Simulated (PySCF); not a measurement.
**Vertical excitation energies**

Compound: C5H7FO2.
SMILES: `C1O/C(CO1)=C/CF`

Computed with PySCF 2.14.0, density-fitted response routines, TDDFT B3LYP/def2-SVPD, vertical, gas phase, core orbitals frozen in the response. Geometry: GFN2-xTB, one conformer, isolated molecule. Torsions of this conformer, `[F:1][CH2:2]/[CH:3]=[C:4]1\[CH2:5][O:6][CH2:7][O:8]1`: F1–C2–C3–C4 -40°.

```csv
state,λ (nm),E (eV),f,"main configurations (H = HOMO, L = LUMO)"
S1,208.5,5.95,0.080,"H→L+1 (52%), H→L (43%)"
S2,199.1,6.23,0.199,"H→L+1 (45%), H→L (44%)"
S3,190.8,6.50,0.048,H→L+2 (87%)
S4,183.8,6.75,0.011,H-1→L (98%)
S5,179.0,6.92,0.014,H→L+3 (92%)
S6,173.4,7.15,0.012,H→L+4 (96%)
S7,171.5,7.23,0.011,H-1→L+1 (89%)
S8,168.1,7.38,0.019,"H→L+5 (76%), H→L+6 (17%)"
```

Triplets, Tamm–Dancoff:

| state | E (eV) | λ (nm) | main configurations (H = HOMO, L = LUMO) |
| --- | --- | --- | --- |
| T1 | 4.05 | 306.2 | H→L (91%) |
| T2 | 5.95 | 208.5 | H→L+1 (92%) |
| T3 | 6.37 | 194.6 | H→L+2 (88%) |

The lowest singlet lies at 5.95 eV (208 nm, ultraviolet) and is of moderate strength; its leading configuration is HOMO→LUMO+1 (52%). The most intense listed level is S2 at 6.23 eV (199 nm, f = 0.199), 0.28 eV above S1. Löwdin shares by element: HOMO carbon 61% or more, oxygen 22% or more (atoms not listed hold the other 17%); LUMO carbon 60% or more, oxygen 9% or more (atoms not listed hold the other 31%). Of the 8 states listed, 8 reach f = 0.01 and none stays under 0.0005. Weighted by f, the mean energy of these states is 6.35 eV. The oscillator strengths of these states sum to 0.393; summed over the whole spectrum of an exact calculation they would give the number of electrons, 62 (Thomas–Reiche–Kuhn). No computed singlet lies in the visible range (380 to 750 nm); the lowest, at 208 nm, stands 2.69 eV above its violet end (3.26 eV). Only the lowest 8 singlets were computed, as vertical energies without vibronic structure.

Timing: the TDDFT B3LYP/def2-SVPD run behind this (15 atoms in its input) took 74 s of wall time on one thread (processor not recorded).
